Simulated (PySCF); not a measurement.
Can point charges reproduce the dipole moment of `Fc1ccc2snnc2c1`?

Coordinates (GFN2-xTB, Å) and charges (e) from the PBE0/pcSseg-1 density (PySCF):

| atom | x | y | z | Mulliken | IAO | Hirshfeld | ESP-fitted |
| --- | --- | --- | --- | --- | --- | --- | --- |
| F1 | -2.672 | -1.282 | 0.036 | -0.2784 | -0.2643 | -0.0796 | -0.2165 |
| C2 | -1.487 | -0.646 | 0.023 | +0.3391 | +0.2951 | +0.0931 | +0.6314 |
| C3 | -1.500 | 0.753 | 0.076 | -0.1354 | -0.1766 | -0.0524 | -0.5094 |
| C4 | -0.318 | 1.457 | 0.065 | +0.0430 | -0.1451 | -0.0457 | -0.0912 |
| C5 | 0.869 | 0.739 | -0.002 | -0.5003 | -0.1740 | -0.0383 | -0.2295 |
| S6 | 2.517 | 1.249 | -0.039 | +0.4753 | +0.4258 | +0.1540 | +0.1444 |
| N7 | 3.034 | -0.343 | -0.117 | -0.2476 | -0.2599 | -0.1006 | -0.1248 |
| N8 | 2.125 | -1.189 | -0.117 | -0.2198 | -0.1216 | -0.0921 | -0.4185 |
| C9 | 0.870 | -0.681 | -0.055 | +0.2329 | +0.0666 | +0.0227 | +0.8802 |
| C10 | -0.333 | -1.388 | -0.042 | -0.0513 | -0.1874 | -0.0565 | -0.8232 |
| H11 | -2.450 | 1.260 | 0.126 | +0.1213 | +0.1788 | +0.0635 | +0.2445 |
| H12 | -0.311 | 2.534 | 0.107 | +0.0965 | +0.1712 | +0.0620 | +0.2113 |
| H13 | -0.347 | -2.464 | -0.080 | +0.1248 | +0.1913 | +0.0702 | +0.3012 |

Compute μ = Σ q r for each scheme (1 e·Å = 4.803 D) and compare with the dipole of the full density.

The full density gives (-1.99, 2.64, 0.17) D, 3.31 D in size; dipole vectors point from the negative to the positive end.

```
    scheme     μx    μy    μz  size (D)  share of the full size (%)  angle to the full dipole (°)
  Mulliken  -0.85  3.23  0.15      3.34                         101                            22
       IAO   0.07  4.05  0.15      4.06                         123                            38
 Hirshfeld  -0.67  1.78  0.09      1.91                          58                            16
ESP-fitted  -1.92  2.64  0.17      3.27                          99                             1
```

Which set comes closest?

Length of the difference vector: ESP-fitted 0.07 D, Mulliken 1.28 D, Hirshfeld 1.58 D, IAO 2.50 D. Closest: ESP-fitted. The schemes that divide the density aren't constrained to reproduce the dipole.

What is left for the Hirshfeld atoms' own dipoles?

The shares of the density sum to the whole, so what Σ q r misses lies in dipoles about the nuclei. The atomic dipoles sum to (-1.99, 2.64, 0.17) − (-0.67, 1.78, 0.09) = (-1.32, 0.86, 0.08) D, 1.58 D in size.

With the origin at the mean of the coordinates, (0.000, 0.000, -0.001) Å, which are the largest single terms, by size, of the Hirshfeld dipole along the direction of the full one?

N7 +1.02, N8 +0.99, H11 +0.76, H12 +0.66, H13 -0.59 D; all 13 atoms together +1.83 D. The single terms depend on the origin, their sum doesn't.

Give the size of the full dipole in other units.

3.31 D = 1.302 au = 0.689 e·Å = 11.04 × 10⁻³⁰ C·m.

Isolated species at its GFN2-xTB geometry, gas phase.

Time and hardware: the PBE0/pcSseg-1 NMR shielding run behind this (13 atoms in its input) took 1.7 min on one thread (processor not recorded).
